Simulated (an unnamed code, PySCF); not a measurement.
Gas-phase reaction (SMILES): OB(O)C(F)(F)F [trifluoromethylboronic acid] + [H][H] (H2) → OBO + FC(F)F [fluoroform]; hydrogen cleaves one B-C bond, a model of a ligand-exchange step.

Each molecule is optimised on its own at B3LYP-D3(BJ)/def2-TZVP (unnamed code), one conformer each, not searched for the lowest. Cores are frozen in the correlated levels unless marked. No spin-orbit coupling. Non-relativistic. CBS(X,Y): correlation extrapolated as X^-3; Hartree-Fock from the larger set. Thermal terms are rigid-rotor harmonic-oscillator values from B3LYP-D3(BJ) frequencies (unnamed code or PySCF) at 298.15 K and 1 atm. 1 Eh = 627.5095 kcal/mol.

| species | E, CCSD(T)/CBS(cc-pVTZ,cc-pVQZ) (unnamed code) (Eh) | E, PBE/def2-TZVPD (unnamed code) (Eh) | H - E (Eh) |
|---|---|---|---|
| OB(O)C(F)(F)F | -513.87563 | -513.96936 | 0.05623 |
| [H][H] (H2) | -1.17450 | -1.16589 | 0.01336 |
| OBO | -177.04392 | -177.07833 | 0.04694 |
| FC(F)F | -338.01857 | -338.06898 | 0.02949 |

Q: Work out ΔE and ΔH at 298.15 K at the first level, then ΔH at the second.

A: 
1. ΔE = [(-177.04392) + (-338.01857)] - [(-513.87563) + (-1.17450)] = -0.01236 Eh = -7.8 kcal/mol at CCSD(T)/CBS(cc-pVTZ,cc-pVQZ).
2. The terms H - E add up to 0.00684 Eh, so ΔH = (-0.01236 + (0.00684))×627.5095 = -3.5 kcal/mol.
3. At PBE/def2-TZVPD the same steps give ΔE = -7.6 and ΔH = -3.3 kcal/mol, a shift of +0.2 from the first level.
4. These values are not checked against measurement here, since the tables used lack a sound gas-phase enthalpy of formation for at least one species.
